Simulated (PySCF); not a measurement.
## Spinor energies of Ra⁷⁵⁺ (radium, charge +75)

Start: [Ne] 3s2 3p1; 3p3/2 filled at m_j = +3/2. Calculated with PySCF 2.14 in an uncontracted even-tempered set (17 s from 29 bohr⁻², ratio 2.4; 14 p from 38 bohr⁻², ratio 2.4; 4 d from 120 bohr⁻², ratio 2.6; 4 f from 180 bohr⁻², ratio 2.6): generalised Hartree-Fock with the X2C-1e Hamiltonian and a Gaussian nucleus; one run each with spin-orbit coupling (SO) screened by Boettger's factors, then bare. This is a chosen level, not necessarily the ground level.

```csv
spinor shell,electrons,"ε, screened SO (eV)","ε, bare SO (eV)",weight of nominal j (bare SO),"rms radius, bare SO (bohr)"
1s1/2,2,-111628.2,-111626.0,1.000,0.0163
2s1/2,2,-26121.9,-26121.4,1.000,0.0651
2p1/2,2,-25451.9,-25521.7,1.000,0.0546
3s1/2,2,-10585.3,-10585.3,1.000,0.157
3p3/2,1,-9524.9,-9519.9,1.000,0.161
```

Question: Where does 2p3/2 lie, and what is the 2p spin-orbit splitting (bare SO)?

Answer: At -22281.0 eV, 3240.7 eV above 2p1/2.

| quantity | screened SO | bare SO |
| --- | --- | --- |
| E (hartree) | -17517.00232 | -17519.36993 |
| M_J | 3/2 | 3/2 |
| ⟨J²⟩ | 3.750 | 3.750 |
| ⟨L²⟩ | 2.071 | 2.074 |
| ⟨S²⟩ | 0.821 | 0.824 |

Each row is a mean over spinors that exchange with the open shell spreads, by up to 35.463 eV (3s1/2).

Breit and QED terms are absent; they matter most for the inner s and p1/2 levels.

Densities and radii are taken from the X2C orbitals without a picture-change correction, which distorts them close to the nucleus.
